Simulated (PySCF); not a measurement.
WS2(NH2)2 (singlet state).
SMILES: `[NH2][W]([NH2])(=[S])=[S]`

The closed-shell ground state was solved at several levels (PySCF, density fitting, gas phase). Geometry: PBE0-D3(BJ)/def2-SVP; no solvent, vibrations or thermal averaging. Atoms past krypton carry effective core potentials; spin–orbit coupling is left out.

| level | basis functions | total energy (Eh) | HOMO (eV) | LUMO (eV) | gap (eV) | dipole (D) |
| --- | --- | --- | --- | --- | --- | --- |
| PBE0/pcSseg-1 (def2-TZVP on W) | 142 | -975.1142 | -7.10 | -2.52 | 4.58 | 4.48 |
| wB97X-D/pcSseg-1 (def2-TZVP on W) | 142 | -975.5110 | -8.87 | -0.87 | 8.00 | 4.62 |

Q: What might B3LYP/def2-SVPD (161 basis functions) give for the same quantities?

A: Total energy -975.2995 Eh, HOMO -6.89 eV, LUMO -2.78 eV, gap 4.11 eV, dipole 4.17 D.

Q: Over all these levels, which gives the widest orbital gap and which the narrowest?

A: wB97X-D/pcSseg-1 (def2-TZVP on W) (range-separated hybrid) has the widest, 8.00 eV, and B3LYP/def2-SVPD (global hybrid, 20 % exact exchange) the narrowest, 4.11 eV. Functional and basis both differ between the two, so the spread mixes both effects.

Q: How far do the dipole and the HOMO energy spread over the levels?

A: The dipole runs from 4.17 to 4.62 D (mean 4.42 D) and the HOMO from -8.87 to -6.89 eV.

The pairwise dispersion term of wB97X-D wasn't added to the energies; at a given geometry it leaves orbitals and properties as they are.

Wall time of the runs with 9 atoms in the input: PBE0/pcSseg-1 W:def2-TZVP NMR shielding, 15 s; wB97X-D/pcSseg-1 W:def2-TZVP NMR shielding, 19 s; TDDFT B3LYP/def2-SVPD, 1.9 min. They ran on one thread (processor not recorded). Each time covers all that its run computed.
